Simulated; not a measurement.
Results of a calculation; reference values are marked as such.
Ru2+, 42 electrons, occupied as [Kr] 4d6. Code: a radial shooting solver on a logarithmic mesh with Libxc functionals. Model: Dirac Kohn-Sham, BLYP, spin-unpolarised, spherical densities, finite nucleus; open shells fill j = l - 1/2 first; Fermi nuclear charge, rms radius 4.4809 fm.

Spin-orbit splittings of the eigenvalues, e(l+1/2) - e(l-1/2), with zeta = 2 splitting/(2l+1) and mean radii in bohr:

shell  occ.  splitting (eV)  zeta (eV)  <r> j=l-1/2  <r> j=l+1/2
2p        6           131.0      87.33       0.1236       0.1284
3p        6           22.22      14.82       0.3957       0.4064
3d       10           4.331      1.732       0.3822       0.3856
4p        6           3.443      2.295        1.100        1.130
4d        6          0.3717     0.1487        1.525        1.541

The calculation behind this took 0.11 s of wall time on one thread (processor not recorded).
